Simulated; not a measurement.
Reactions of CH$_{9}$NSi$_{2}$ (`NC[SiH2][SiH3]`).

Program: an electronic-structure code. Geometries: PBE0-D4/def2-TZVP. ΔE: electronic, gas phase. CCSD(T)/CBS is the MP2 limit (def2-TZVPP, def2-QZVPP) plus CCSD(T) − MP2 in def2-TZVPP, frozen cores. This one scheme is used for every species, atoms too. For atomizations the MP2-based limit and the directly extrapolated one differ by several kJ/mol either way, and by 10 to 25 for some Ge, Se and Sn compounds, so smaller differences from it don't rank the levels. DFT in def2-TZVPP. No spin–orbit coupling; open shells (•) take unrestricted orbitals. Spin–orbit coupling would lower the free atoms: a little for C, Si. For Br, Ge outer-core shells are correlated without core-valence functions, so the limit isn't a true one: a few kJ/mol of doubt a bond, and 10 to 20 or more in all where bonds break to atoms. Scalar relativity is left out up to krypton. One conformer a species, not always the lowest.

| reaction | CCSD/CBS(def2) (kcal/mol) | MP2/CBS(def2) (kcal/mol) | PBE0-D4 (kcal/mol) | CCSD(T)/CBS(def2) (kcal/mol) |
| --- | --- | --- | --- | --- |
| `NC[SiH2][SiH3]` → C• + 9 H• + N• + 2 Si• | 990.4 | 997.0 | 994.9 | 1000.9 |
| `NC[SiH2][SiH3]` + `CC=O` → `CC(=O)[SiH3]` + `NC[SiH3]` | 5.7 | 4.8 | 7.8 | 5.6 |
| `NC[SiH2][SiH3]` + HBr → `[SiH3][SiH2]Br` + CH₃NH₂ | -26.3 | -27.1 | -25.2 | -25.8 |
| `NC[SiH2][SiH3]` + `O[Si](O)(F)Cl` → `O[Si](F)(Cl)O[SiH3]` + `NC[SiH3]` | -25.4 | -26.1 | -20.0 | -24.5 |
| `NC[SiH2][SiH3]` + HCl → `NC[SiH2]Cl` + SiH₄ | -25.2 | -27.2 | -22.4 | -24.7 |
| `NC[SiH2][SiH3]` + `SC[NH][GeH3]` → `[SiH3][SiH2][NH][GeH3]` + `NCCS` | -25.7 | -26.2 | -23.2 | -25.2 |
| `NC[SiH2][SiH3]` + `O[Si]O` → `O[Si]O[SiH3]` + `NC[SiH3]` | -23.7 | -24.5 | -18.7 | -22.8 |

Largest T1 diagnostic: 0.015, for `CC(=O)[SiH3]`.

Wall-clock times of runs on species here (2 to 13 atoms): PBE0-D4/def2-TZVPP single point (17 runs), 0.2 to 3.9 s each on 2 to 4 threads, plus one NVIDIA H100 GPU for one of the runs; PBE0-D4/def2-TZVP vibrational analysis (14 runs), 1.5 s to 2.9 min each on 2 to 4 threads. They ran on various AMD EPYC, Arm Neoverse and Intel Xeon processors (where recorded). Some hosts and some GPUs were shared with other jobs. The program was a development build.
